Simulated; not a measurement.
Neutral iron, 26 electrons, occupied as [Ne] 3s2 3p5.75 3d6 4s2 4p0.25 (fractional occupations, a model configuration).

Method: scalar-relativistic Kohn-Sham, PBE, spin-polarised, spherical densities, point nucleus; open shells are filled with parallel spins first; computed with a radial shooting solver on a logarithmic mesh with Libxc functionals.

Energy parts (eV):
| part | energy |
|---|---|
| total | -34614.684 |
| kinetic | 35029.243 |
| electron-nucleus | -82730.816 |
| Hartree | 14600.487 |
| exchange-correlation | -1513.597 |

Orbitals (lengths in bohr, moments of r in powers of bohr; r(max) is where P^2 peaks; r(90%) holds 90 % of the orbital's charge):
orbital,occ.,eigenvalue (eV),<r^2>,<r^4>,r(max),r(90%)
1s up,1,-7001.421,0.004596,0.00005432,0.03827,0.104
1s down,1,-7001.304,0.004595,0.00005431,0.03827,0.104
2s up,1,-822.4726,0.08425,0.01240,0.2224,0.414
2s down,1,-820.4649,0.08396,0.01230,0.2223,0.413
2p up,3,-701.0673,0.06829,0.009493,0.1799,0.386
2p down,3,-699.4770,0.06799,0.009399,0.1797,0.385
3s up,1,-97.8372,0.7534,0.9200,0.6998,1.21
3s down,1,-93.0328,0.7606,0.9429,0.7009,1.22
3p up,3,-63.7813,0.8570,1.289,0.7118,1.31
3p down,2.75,-59.0917,0.8723,1.351,0.7136,1.33
3d up,5,-10.8120,1.535,6.482,0.7045,1.87
3d down,1,-6.6931,1.887,11.31,0.7152,2.09
4s up,1,-6.2735,9.429,153.4,2.320,4.34
4s down,1,-5.3214,10.58,195.1,2.443,4.61
4p up,0.25,-1.8793,20.54,834.8,3.102,6.60
4p down,0,-1.4094,23.73,1107,3.333,7.08

The highest occupied level is 4p up at -1.879 eV. Spin moment in Bohr magnetons: 4.5. The density falls to 0.001 e/bohr^3 at r = 4.53 bohr. Summed over all electrons, <r^2> = 41.78 bohr^2, which gives a Langevin (diamagnetic) susceptibility term of -33.1 x 10^-6 cm^3/mol.

Time and hardware: the run behind this took 0.24 s of wall time on one thread (processor not recorded).
